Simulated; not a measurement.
U2+, configuration [Rn] 5f3.5 6d0.5 (fractional occupations, a model configuration). All-electron calculation, Dirac Kohn-Sham, PBEsol, spin-unpolarised, spherical densities, finite nucleus; open shells fill j = l - 1/2 first; Fermi nuclear charge, rms radius 5.8571 fm. Program: a radial shooting solver on a logarithmic mesh with Libxc functionals.

Normalised radial functions P(r) = r R(r) (large component), r in bohr:

```
   r/bohr * 5d5/2, o 6p3/2, + 5f7/2 (the largest magnitude, 1.23, reaches the edge; | marks zero, & curves that meet)
 0.001185                             &
 0.001885                             &
 0.002997                             &
 0.004767                             &
 0.007581                             &o
  0.01206                             & o
  0.01918                             +* o
   0.0305                             +  &
  0.04889                             + o    *
  0.07776                           o | +       *
   0.1237                        o    |    + *
   0.1967                     *       | o     +
   0.3128               *             |     o+
   0.4975                      o   +  |        *
   0.7913             +         o     |                          *
    1.258           +                 |             o *
    2.002                 +           |  *             o
    3.183                        +    *     o
    5.103                            +*o
    8.117                             &
```

5d5/2: eigenvalue -105.70 eV, 2 radial nodes at r = 0.159, 0.433 bohr, <r> = 0.898 bohr, 90 % of the charge inside 1.31 bohr. 6p3/2: eigenvalue -32.797 eV, 4 radial nodes at r = 0.0623, 0.175, 0.402, 0.916 bohr, <r> = 1.89 bohr, 90 % of the charge inside 2.73 bohr. 5f7/2 (empty): eigenvalue -14.067 eV, 1 radial node at r = 0.442 bohr, <r> = 1.53 bohr, 90 % of the charge inside 2.52 bohr.

Time and hardware: the run behind this took 0.16 s (wall time) on one thread (processor not recorded).
